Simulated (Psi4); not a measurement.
C₂H₆NO (SMILES CC(N)=[OH+]), charge +1, singlet, at a GFN2-xTB geometry.

Input for Psi4:
```
memory 2 GB

molecule mol {
1 1
O     0.318597    1.282346    0.055518
C     0.045989    0.030480   -0.005547
N     0.971309   -0.890866   -0.039247
C    -1.383354   -0.330034   -0.021039
H     0.728290   -1.872419   -0.084366
H    -1.960376    0.454212   -0.508311
H    -1.563605   -1.288230   -0.499661
H    -1.746483   -0.388630    1.008214
H     1.963033   -0.678155   -0.014999
H     1.255393    1.547845    0.089227
}

set {
  basis def2-sv(p)
  reference rks
}

energy('b3lyp')
print_variables()
```

What does this run give for the number of basis functions, total energy, nuclear repulsion energy?


- number of basis functions = 68
- total energy = -209.3780 Eh
- nuclear repulsion energy = 131.3688 Eh
